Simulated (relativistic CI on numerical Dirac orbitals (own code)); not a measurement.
## Line list: Electric-dipole lines, Fm97+

Computed by Dirac-Coulomb-Breit CI, KLI orbitals optimised for each configuration, model QED, unscaled Slater integrals (own radial code, finite nucleus).

Configurations in the expansion (outside the closed core 1s2): 2s, 2p, 3s, 3p, 3d, 4s, 4p, 4d, 4f, 5s, 5p, 5d, 5f, 5g, 6s, 6p, 6d. Levels of other configurations are missing.

| λ vac (Å) | Lower | Upper | A (s⁻¹) | gf | Branching (%) |
| --- | --- | --- | --- | --- | --- |
| 0.4865 | 2p ²P°3/2 [3] | 4d ²D5/2 [14] | 1.91e+15 | 4.07e-01 | 74.1 |
| 0.4965 | 2p ²P°1/2 [2] | 3d ²D3/2 [7] | 6.12e+15 | 9.05e-01 | 85.1 |
| 0.5301 | 2s ²S1/2 [1] | 3p ²P°1/2 [5] | 3.23e+15 | 2.72e-01 | 99.4 |
| 0.6500 | 2p ²P°3/2 [3] | 3d ²D5/2 [8] | 5.83e+15 | 2.22e+00 | 98.3 |
| 1.2568 | 3p ²P°3/2 [6] | 5d ²D5/2 [21] | 3.21e+14 | 4.56e-01 | 23.8 |
| 1.2579 | 3d ²D3/2 [7] | 5f ²F°5/2 [20] | 4.35e+14 | 6.19e-01 | 58.7 |
| 1.3121 | 3d ²D5/2 [8] | 5f ²F°7/2 [23] | 4.20e+14 | 8.68e-01 | 60.7 |
| 1.4456 | 3p ²P°1/2 [5] | 4d ²D3/2 [12] | 4.48e+14 | 5.61e-01 | 14.1 |
| 1.8049 | 3p ²P°3/2 [6] | 4d ²D5/2 [14] | 6.36e+14 | 1.87e+00 | 24.7 |
| 1.8073 | 3d ²D3/2 [7] | 4f ²F°5/2 [13] | 1.26e+15 | 3.71e+00 | 89.8 |
| 1.8576 | 2s ²S1/2 [1] | 2p ²P°3/2 [3] | 2.29e+14 | 4.73e-01 | 99.5 |
| 1.9082 | 3d ²D5/2 [8] | 4f ²F°7/2 [15] | 1.26e+15 | 5.52e+00 | 95.8 |
| 2.1192 | 3p ²P°3/2 [6] | 4s ²S1/2 [9] | 3.32e+14 | 4.47e-01 | 33.3 |
| 3.8826 | 4p ²P°3/2 [11] | 5d ²D5/2 [21] | 1.29e+14 | 1.76e+00 | 9.6 |
| 3.8877 | 4d ²D3/2 [12] | 5f ²F°5/2 [20] | 2.26e+14 | 3.08e+00 | 30.5 |
| 4.0747 | 4f ²F°5/2 [13] | 5g ²G7/2 [22] | 3.89e+14 | 7.74e+00 | 94.0 |
| 4.0750 | 4d ²D5/2 [14] | 5f ²F°7/2 [23] | 2.38e+14 | 4.74e+00 | 34.4 |
| 4.1615 | 4f ²F°7/2 [15] | 5g ²G9/2 [24] | 3.91e+14 | 1.02e+01 | 97.3 |
| 4.6290 | 4p ²P°3/2 [11] | 5s ²S1/2 [16] | 1.09e+14 | 6.98e-01 | 18.0 |
| 6.2586 | 3s ²S1/2 [4] | 3p ²P°3/2 [6] | 3.72e+13 | 8.74e-01 | 2.7 |
| 6.4930 | 3p ²P°1/2 [5] | 3d ²D3/2 [7] | 2.30e+13 | 5.82e-01 | 0.3 |
| 7.1544 | 5p ²P°3/2 [18] | 6d ²D5/2 [29] | 3.79e+13 | 1.75e+00 | 4.8 |
| 8.6210 | 5p ²P°3/2 [18] | 6s ²S1/2 [25] | 4.29e+13 | 9.56e-01 | 11.4 |
| 15.098 | 4s ²S1/2 [9] | 4p ²P°3/2 [11] | 9.08e+12 | 1.24e+00 | 1.0 |
| 15.614 | 4p ²P°1/2 [10] | 4d ²D3/2 [12] | 7.10e+12 | 1.04e+00 | 0.2 |
| 29.972 | 5s ²S1/2 [16] | 5p ²P°3/2 [18] | 2.96e+12 | 1.59e+00 | 0.5 |
| 30.950 | 5p ²P°1/2 [17] | 5d ²D3/2 [19] | 2.51e+12 | 1.44e+00 | 0.2 |
| 52.479 | 6s ²S1/2 [25] | 6p ²P°3/2 [27] | 1.17e+12 | 1.93e+00 | 0.3 |
| 54.146 | 6p ²P°1/2 [26] | 6d ²D3/2 [28] | 1.03e+12 | 1.81e+00 | 0.1 |
| 122.40 | 5p ²P°3/2 [18] | 5d ²D5/2 [21] | 5.20e+10 | 7.00e-01 | 0.0 |

Terms are leading LS components. Brackets give the number of a level in order of energy, since labels repeat. The list gives strong lines, with weight on those to low levels, without lines whose two gauges differ by over a factor of 2.5. Levels whose partners in the same complex of configurations lie outside the list can be far off, and so can their lines. Rates are taken at the computed energies, electric ones in the length gauge.

At this charge energies of transitions that change n are usually good to better than 1 %, and those within a shell (Δn = 0) to a few per cent.

Cost: the run behind this took 1.2 s on one thread (processor not recorded).
